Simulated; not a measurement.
In(NH3)Me3 (C₃H₁₂InN), relaxed as a singlet with RKS PBE0-D4/def2-SVP, starting from the GFN2-xTB geometry. Force threshold 0.02 eV/Å.

In the def2 sets In takes a core potential; there is no spin–orbit coupling.

Start:

Cartesian coordinates in Å:
```
C -0.940 -2.096 -0.388
C 0.895 0.100 2.157
C 1.542 0.617 -1.617
In 0.381 -0.346 0.031
N -1.443 1.328 -0.143
H -1.096 2.253 0.088
H -2.224 1.118 0.469
H -1.783 1.346 -1.099
H -0.366 -3.021 -0.418
H -1.446 -1.982 -1.346
H -1.693 -2.193 0.394
H 1.699 -0.546 2.505
H 0.030 -0.066 2.798
H 1.220 1.133 2.271
H 1.794 1.643 -1.352
H 0.960 0.628 -2.538
H 2.471 0.083 -1.812
```

Estimate the energy that the relaxation releases and the steps that it takes.

0.07 eV, in 6 steps; 14 s on 4 threads of Arm Neoverse V2 on a shared host. No frequencies were taken in this run, so the end may be a saddle point.

Does the start keep its bonding?

By distances, no bond broke or formed. The bond that changes most is In4–N5, from 2.48 to 2.43 Å (atoms count from 1).

Predict the relaxed structure.


```xyz
17

C    -0.911   -2.048   -0.407
C     0.877    0.121    2.100
C     1.535    0.565   -1.583
In    0.333   -0.302    0.024
N    -1.464    1.328   -0.106
H    -1.139    2.261    0.144
H    -2.230    1.092    0.523
H    -1.849    1.381   -1.048
H    -0.298   -2.963   -0.418
H    -1.397   -1.967   -1.393
H    -1.693   -2.187    0.356
H     1.699   -0.537    2.423
H     0.031   -0.053    2.784
H     1.220    1.160    2.227
H     1.834    1.600   -1.353
H     0.992    0.565   -2.542
H     2.459   -0.018   -1.731
```
Bond lengths: 3 × C–In 2.19 Å; 1 × In–N 2.43 Å; 9 × C–H 1.10 Å; 3 × H–N 1.02 Å.
